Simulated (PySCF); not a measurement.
Geometry:
```json
{"atom": "C1", "x (Å)": "3.424", "y (Å)": "-0.256", "z (Å)": "0.307"}
{"atom": "Si2", "x (Å)": "1.810", "y (Å)": "0.621", "z (Å)": "-0.145"}
{"atom": "C3", "x (Å)": "0.390", "y (Å)": "-0.561", "z (Å)": "0.209"}
{"atom": "N4", "x (Å)": "0.542", "y (Å)": "-1.767", "z (Å)": "0.683"}
{"atom": "O5", "x (Å)": "-0.681", "y (Å)": "-2.335", "z (Å)": "0.815"}
{"atom": "C6", "x (Å)": "-1.614", "y (Å)": "-1.459", "z (Å)": "0.412"}
{"atom": "C7", "x (Å)": "-0.999", "y (Å)": "-0.307", "z (Å)": "0.013"}
{"atom": "O8", "x (Å)": "-1.508", "y (Å)": "0.834", "z (Å)": "-0.462"}
{"atom": "Si9", "x (Å)": "-3.050", "y (Å)": "1.282", "z (Å)": "-0.743"}
{"atom": "H10", "x (Å)": "4.284", "y (Å)": "0.380", "z (Å)": "0.125"}
{"atom": "H11", "x (Å)": "3.548", "y (Å)": "-1.165", "z (Å)": "-0.274"}
{"atom": "H12", "x (Å)": "3.431", "y (Å)": "-0.541", "z (Å)": "1.354"}
{"atom": "H13", "x (Å)": "1.749", "y (Å)": "0.971", "z (Å)": "-1.571"}
{"atom": "H14", "x (Å)": "1.592", "y (Å)": "1.828", "z (Å)": "0.664"}
{"atom": "H15", "x (Å)": "-2.640", "y (Å)": "-1.764", "z (Å)": "0.457"}
{"atom": "H16", "x (Å)": "-3.670", "y (Å)": "0.386", "z (Å)": "-1.720"}
{"atom": "H17", "x (Å)": "-2.791", "y (Å)": "2.622", "z (Å)": "-1.239"}
{"atom": "H18", "x (Å)": "-3.827", "y (Å)": "1.238", "z (Å)": "0.498"}
```

Theoretical values (PySCF 2.14.0 with density-fitted response routines): shielding tensors at PBE0/pcSseg-1 (GIAO), GFN2-xTB geometry. In vacuum, relativity neglected, a single conformation, equivalent nuclei averaged.

**Question.** Predict the 2D correlation tables (HSQC, COSY, HMBC).

**Answer.** 

HSQC (one-bond C–H):
```
                δH          δC
        8.33 (H15)  145.2 (C6)
0.59 (H10/H11/H12)   -9.6 (C1)
```

COSY cross peaks (H two or three bonds apart, from the bond graph; peaks can be absent where the dihedral angle is near 90°):
```
            δH                  δH
4.84 (H13/H14)  0.59 (H10/H11/H12)
```

HMBC (two and three bonds, from the bond graph):
```
                δH                                 δC
        8.33 (H15)             155.5 (C3), 153.9 (C7)
5.12 (H16/H17/H18)                         153.9 (C7)
    4.84 (H13/H14)  155.5 (C3), 153.9 (C7), -9.6 (C1)
0.59 (H10/H11/H12)                         155.5 (C3)
```

Referencing at the same level of theory: ¹H (σref 31.72), ¹³C (σref 186.93) vs TMS.

Shifts are as computed. Against solution values, carbons near 30 ppm lie about +3 ppm off and those near 130 ppm about +5 ppm. Of 1309 compounds with measured shifts, 239 miss one by over three times the rms of a fit or turn the order of signals round; such compounds aren't used in these exercises.

Timing: the PBE0/pcSseg-1 NMR shielding run behind this (18 atoms in its input) took 77 s on one thread of Arm Neoverse N1, with a peak memory of 0.95 GiB. The host was shared with other jobs.
